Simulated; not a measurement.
MP2, SCS-MP2 and SOS-MP2 from spin components

System: C$_{5}$H$_{9}$O$_{2}$ (SMILES CC(=O)C=C(C)[OH2+]), charge +1, singlet, geometry from GFN2-xTB. Level: MP2/6-31G* in the program. Sums are taken with unrounded values, so a last digit can differ.

The input:
Input:
```yaml
crystal:
  periodic: [false, false, false]
  atoms:
    - {symbol: C, position_ang: [2.64458062, -0.07007123, -0.50424723]}
    - {symbol: C, position_ang: [1.27771519, -0.51430764, -0.10971693]}
    - {symbol: O, position_ang: [0.97500393, -1.63455360, 0.19351909]}
    - {symbol: C, position_ang: [0.26308705, 0.61217752, -0.12236214]}
    - {symbol: C, position_ang: [-1.02131824, 0.41375702, 0.10047826]}
    - {symbol: C, position_ang: [-1.78790725, -0.79679226, 0.40481506]}
    - {symbol: O, position_ang: [-1.94310342, 1.60821276, -0.01702034]}
    - {symbol: H, position_ang: [3.00870030, 0.68375893, 0.19237984]}
    - {symbol: H, position_ang: [2.62323352, 0.37501649, -1.49781951]}
    - {symbol: H, position_ang: [3.32287322, -0.91875363, -0.50205637]}
    - {symbol: H, position_ang: [0.66189802, 1.59041510, -0.34740887]}
    - {symbol: H, position_ang: [-2.57226957, -0.95889696, -0.33442828]}
    - {symbol: H, position_ang: [-2.24194258, -0.74717110, 1.39512987]}
    - {symbol: H, position_ang: [-1.10457305, -1.64787516, 0.38781835]}
    - {symbol: H, position_ang: [-1.48532732, 2.46578543, 0.11264879]}
    - {symbol: H, position_ang: [-2.72474057, 1.49986742, 0.56794391]}
basis:
  gaussian:
    orbitals: 6-31G*
total_charge: 1
magnetization: {spin_polarized: false}
correlation: {method: mp2}
```

It gave an SCF energy of -343.986737 Eh, a same-spin correlation energy of -0.254524 Eh and an opposite-spin one of -0.737611 Eh.

Work out the MP2, SCS-MP2 (6/5 and 1/3) and SOS-MP2 (1.3 and 0) correlation and total energies.

MP2: -0.737611 + (-0.254524) = -0.992135 Eh, total -344.978872 Eh, as the program printed. SCS-MP2: 1.2 × (-0.737611) + (-0.254524)/3 = -0.969974 Eh, total -344.956711 Eh. SOS-MP2: 1.3 × (-0.737611) = -0.958894 Eh, total -344.945631 Eh. Opposite spins carry 74 % of the MP2 correlation; same-spin pairs are already kept apart by exchange.
